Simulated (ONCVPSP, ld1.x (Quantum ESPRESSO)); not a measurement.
Hardness and transferability of assorted potentials

Generated with ld1.x 7.5 (TM, RRKJ, ultrasoft, PAW), atompaw 4.2 or ONCVPSP 4.0.1. The cutoff is in Ry: for ld1.x and atompaw files where the sum of valence levels is converged to 10 mRy in a Bessel basis, for ONCV files where the hardest occupied wave has 1 mHa per electron of residual kinetic energy. The error is the largest all-electron minus pseudo excitation energy over each file’s own test configurations (ionisations up to +4, promotions, holes and added fractions of an electron), all of which were solved. The labels leave out finer settings (local radius, basis sizes, second energies), which also bear on the numbers. Spin-polarised tests are not counted. The rows are a selection from randomly drawn settings: files with unsolved tests, undetermined cutoffs or missed reference levels are left out.

A true bound ghost makes a file unfit for plane-wave use even where its test errors are small: the radial tests pick states by their node count and pass the ghost by.

```csv
element,potential,cutoff (Ry),largest error (meV),bound ghosts
Ti,"ONCV, PBE, fully relativistic, rc 2.55/1.65/1.45 (spd), local smoothed, core correction yes, reference 3p6 3d2 4s1, qcut 2.9/10/9.1, projectors 2/1/2",70,+160,s
Ga,"ONCV, PBE, scalar-relativistic, rc 1.85/2.65/1.20 (spd), local smoothed, core correction yes, reference 3d10 4s2 4p0.75, qcut 3.8/2.7/14.3, projectors 1/3/2",155,+28,s
Sb,"ONCV, LDA (Perdew-Zunger), fully relativistic, rc 1.30/1.40/1.30 (spd), local smoothed, core correction yes, reference 4s2 4p6 4d10 5s1 5p4, qcut 10.5/10.1/13.7, projectors 2/2/1",100,+7.0,none
Ta,"ONCV, PW91, scalar-relativistic, rc 1.90/1.35/2.90 (spd), local smoothed, core correction yes, reference 5s2 5p6 5d3 6s1, qcut 7.7/5.6/4.5, projectors 2/2/2",179,+343,s
Pt,"ONCV, LDA (Perdew-Wang 92), scalar-relativistic, rc 1.50/1.40/1.35/0.60 (spdf), local smoothed, core correction no, reference 4f14 5s2 5p6 5d9 6s1, qcut 7.5/10.2/7.2/37.6, projectors 2/2/1/2",913,-14,"s, p, d"
Po,"ONCV, PBEsol, non-relativistic, rc 1.40/1.75/1.15 (spd), local smoothed, core correction yes, reference 5s2 5p6 5d10 6s2 6p3.5, qcut 8.8/6.7/7.7, projectors 3/2/2",59,-0.2,none
Po,"PAW, PW91, scalar-relativistic, rc 2.00/1.30/1.85 (spd), local smoothed, core correction yes, reference 5p6 5d10 6s2 6p4",80,-22,none
```

Problem. Fill in the row for Zr: TM, PBE, scalar-relativistic, rc 2.25/2.95/2.35 (spd), local s, core correction no, reference 4d2 5s1.5 5p0.5.

Solution. cutoff 25 Ry, largest error +168 meV, bound ghosts: none.

Problem. Fill in the row for Pu: ONCV, PBE, non-relativistic, rc 3.20/2.70/3.40/1.25 (spdf), local smoothed, core correction yes, reference 5f6 6s2 6p6 7s1.5, qcut 4.7/6.3/2.9/15.4, projectors 3/2/2/2.

Solution. cutoff 148 Ry, largest error +0.7 meV, bound ghosts: s, p, d.

Cost: 9 timed runs behind this needed 3.4 to 8.3 s of wall time each (median 5.9 s), on one thread (processor not recorded).
